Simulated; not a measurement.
Values are calculated unless marked as measured or tabulated.
Ionisation ladder of uranium, from U22+ to U43+. Each ion is in the ground configuration listed by NIST, and IE = E(next ion) - E(this ion). Code: a radial shooting solver on a logarithmic mesh with Libxc functionals. Model: scalar-relativistic Kohn-Sham, r2SCAN, spin-polarised, spherical densities, finite nucleus; open shells are filled with parallel spins first (spin-orbit coupling, left out, can overturn this in heavy ions); meta-GGA in the generalised Kohn-Sham scheme; Fermi nuclear charge, rms radius 5.8571 fm.

[
 {"species": "U22+", "configuration": "[Xe] 4f14 5d2", "IE, Delta-SCF (eV)": "552.26", "-e(HOMO) (eV)": "538.45", "HOMO": "5d up", "<r> HOMO (bohr)": "0.770", "IE, NIST (eV)": "557", "kind": "theory", "error (eV)": "-4.7"},
 {"species": "U23+", "configuration": "[Xe] 4f14 5d1", "IE, Delta-SCF (eV)": "580.53", "-e(HOMO) (eV)": "566.77", "HOMO": "5d up", "<r> HOMO (bohr)": "0.762", "IE, NIST (eV)": "585", "kind": "theory", "error (eV)": "-4.5"},
 {"species": "U24+", "configuration": "[Xe] 4f14", "IE, Delta-SCF (eV)": "737.78", "-e(HOMO) (eV)": "722.88", "HOMO": "5p", "<r> HOMO (bohr)": "0.691", "IE, NIST (eV)": "730", "kind": "theory", "error (eV)": "+7.8"},
 {"species": "U25+", "configuration": "[Kr] 4d10 4f14 5s2 5p5", "IE, Delta-SCF (eV)": "768.45", "-e(HOMO) (eV)": "753.77", "HOMO": "5p down", "<r> HOMO (bohr)": "0.686", "IE, NIST (eV)": "770", "kind": "theory", "error (eV)": "-1.6"},
 {"species": "U26+", "configuration": "[Kr] 4d10 4f14 5s2 5p4", "IE, Delta-SCF (eV)": "798.60", "-e(HOMO) (eV)": "784.19", "HOMO": "5p down", "<r> HOMO (bohr)": "0.681", "IE, NIST (eV)": "800", "kind": "theory", "error (eV)": "-1.4"},
 {"species": "U27+", "configuration": "[Kr] 4d10 4f14 5s2 5p3", "IE, Delta-SCF (eV)": "841.08", "-e(HOMO) (eV)": "825.72", "HOMO": "5p up", "<r> HOMO (bohr)": "0.676", "IE, NIST (eV)": "840", "kind": "theory", "error (eV)": "+1.1"},
 {"species": "U28+", "configuration": "[Kr] 4d10 4f14 5s2 5p2", "IE, Delta-SCF (eV)": "872.73", "-e(HOMO) (eV)": "857.62", "HOMO": "5p up", "<r> HOMO (bohr)": "0.671", "IE, NIST (eV)": "930", "kind": "theory", "error (eV)": "-57.3"},
 {"species": "U29+", "configuration": "[Kr] 4d10 4f14 5s2 5p1", "IE, Delta-SCF (eV)": "903.77", "-e(HOMO) (eV)": "888.99", "HOMO": "5p up", "<r> HOMO (bohr)": "0.667", "IE, NIST (eV)": "970", "kind": "theory", "error (eV)": "-66.2"},
 {"species": "U30+", "configuration": "[Kr] 4d10 4f14 5s2", "IE, Delta-SCF (eV)": "1059.6", "-e(HOMO) (eV)": "1043.9", "HOMO": "5s", "<r> HOMO (bohr)": "0.612", "IE, NIST (eV)": "1070", "kind": "theory", "error (eV)": "-10.4"},
 {"species": "U31+", "configuration": "[Kr] 4d10 4f14 5s1", "IE, Delta-SCF (eV)": "1098.3", "-e(HOMO) (eV)": "1082.5", "HOMO": "5s up", "<r> HOMO (bohr)": "0.608", "IE, NIST (eV)": "1110", "kind": "theory", "error (eV)": "-11.7"},
 {"species": "U32+", "configuration": "[Kr] 4d10 4f14", "IE, Delta-SCF (eV)": "1297.3", "-e(HOMO) (eV)": "1266.9", "HOMO": "4f", "<r> HOMO (bohr)": "0.338", "IE, NIST (eV)": "1210", "kind": "theory", "error (eV)": "+87.3"},
 {"species": "U33+", "configuration": "[Kr] 4d10 4f13", "IE, Delta-SCF (eV)": "1359.6", "-e(HOMO) (eV)": "1328.7", "HOMO": "4f down", "<r> HOMO (bohr)": "0.335", "IE, NIST (eV)": "1290", "kind": "theory", "error (eV)": "+69.6"},
 {"species": "U34+", "configuration": "[Kr] 4d10 4f12", "IE, Delta-SCF (eV)": "1422.9", "-e(HOMO) (eV)": "1391.6", "HOMO": "4f down", "<r> HOMO (bohr)": "0.331", "IE, NIST (eV)": "1370", "kind": "theory", "error (eV)": "+52.9"},
 {"species": "U35+", "configuration": "[Kr] 4d10 4f11", "IE, Delta-SCF (eV)": "1487.1", "-e(HOMO) (eV)": "1455.4", "HOMO": "4f down", "<r> HOMO (bohr)": "0.328", "IE, NIST (eV)": "1440", "kind": "theory", "error (eV)": "+47.1"},
 {"species": "U36+", "configuration": "[Kr] 4d10 4f10", "IE, Delta-SCF (eV)": "1552.2", "-e(HOMO) (eV)": "1520.1", "HOMO": "4f down", "<r> HOMO (bohr)": "0.325", "IE, NIST (eV)": "1520", "kind": "theory", "error (eV)": "+32.2"},
 {"species": "U37+", "configuration": "[Kr] 4d10 4f9", "IE, Delta-SCF (eV)": "1618.2", "-e(HOMO) (eV)": "1585.6", "HOMO": "4f down", "<r> HOMO (bohr)": "0.321", "IE, NIST (eV)": "1590", "kind": "theory", "error (eV)": "+28.2"},
 {"species": "U38+", "configuration": "[Kr] 4d10 4f8", "IE, Delta-SCF (eV)": "1685.0", "-e(HOMO) (eV)": "1652.1", "HOMO": "4f down", "<r> HOMO (bohr)": "0.318", "IE, NIST (eV)": "1670", "kind": "theory", "error (eV)": "+15.0"},
 {"species": "U39+", "configuration": "[Kr] 4d10 4f7", "IE, Delta-SCF (eV)": "1775.4", "-e(HOMO) (eV)": "1741.4", "HOMO": "4f up", "<r> HOMO (bohr)": "0.314", "IE, NIST (eV)": "1750", "kind": "theory", "error (eV)": "+25.4"},
 {"species": "U40+", "configuration": "[Kr] 4d10 4f6", "IE, Delta-SCF (eV)": "1845.4", "-e(HOMO) (eV)": "1810.9", "HOMO": "4f up", "<r> HOMO (bohr)": "0.311", "IE, NIST (eV)": "1830", "kind": "theory", "error (eV)": "+15.4"},
 {"species": "U41+", "configuration": "[Kr] 4d10 4f5", "IE, Delta-SCF (eV)": "1916.3", "-e(HOMO) (eV)": "1881.4", "HOMO": "4f up", "<r> HOMO (bohr)": "0.308", "IE, NIST (eV)": "1910", "kind": "theory", "error (eV)": "+6.3"},
 {"species": "U42+", "configuration": "[Kr] 4d10 4f4", "IE, Delta-SCF (eV)": "1988.1", "-e(HOMO) (eV)": "1952.8", "HOMO": "4f up", "<r> HOMO (bohr)": "0.305", "IE, NIST (eV)": "1990", "kind": "theory", "error (eV)": "-1.9"},
 {"species": "U43+", "configuration": "[Kr] 4d10 4f3", "IE, Delta-SCF (eV)": "2060.7", "-e(HOMO) (eV)": "2025.0", "HOMO": "4f up", "<r> HOMO (bohr)": "0.303", "IE, NIST (eV)": "2070", "kind": "theory", "error (eV)": "-9.3"}
]

Reference values: NIST Atomic Spectra Database (exp. = measured, semi-emp. = semi-empirical, theory = theoretical value adopted there). The ionisation energy per charge of the ion left behind rises most, in proportion, at U24+ ([Xe] 4f14), from 24.189 to 29.511 eV. Open shells are spherical and high-spin; term and fine-structure splittings are not resolved. Spin-orbit splitting is averaged out at the scalar-relativistic level.

Cost: 23 timed runs behind this took 0.16 to 0.25 s of wall time each (median 0.18 s), on one thread (processor not recorded).
